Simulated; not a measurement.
Reaction (redistribution): `CNBCN` + `[CH3][SnH3]` → `CBNC` + `N[CH2][SnH3]`

Computed with an electronic-structure code on PBE0-D4/def2-TZVP structures; ΔE is electronic, products minus reactants. CBS: MP2 limit from def2 TZ/QZ plus the TZ coupled-cluster correction, frozen cores. Functionals use def2-TZVPP. def2 core potentials past Kr. For Sn outer-core shells are correlated without core-valence functions, which leaves a few kJ/mol of doubt a bond. One conformer a species, not always the lowest.

Task: Is it downhill or uphill in electronic energy at CCSD(T)/CBS, and by how much? (An estimate is asked.)

Result: Computed: Nearly level: ΔE = +0.01 eV.

Task: What do these levels give: PBE-D4, B2PLYP, PBE, PBE0, SCS-MP2/def2-TZVPP, CCSD/def2-TZVPP? (An estimate is asked.)

Result: Computed: PBE-D4 -0.01, B2PLYP 0.01, PBE -0.01, PBE0 0.01, SCS-MP2/def2-TZVPP 0.01, CCSD/def2-TZVPP 0.02 eV.

Largest T1 diagnostic among the species: 0.012.

In def2-TZVPP, CCSD(T) changes the Hartree–Fock value by −0.03 eV (the triples alone add −0.00 eV) and MP2 changes it by −0.04 eV.

Wall times of runs on species here (8 to 14 atoms): PBE-D4/def2-TZVPP single point (4 runs), 0.9 to 3.6 s each on 2 to 4 threads; PBE0-D4/def2-TZVP vibrational analysis (3 runs), 30 s to 3.1 min each on 2 threads. The processor was Arm Neoverse V2 (where recorded). Some hosts were shared, and the program was a development build.
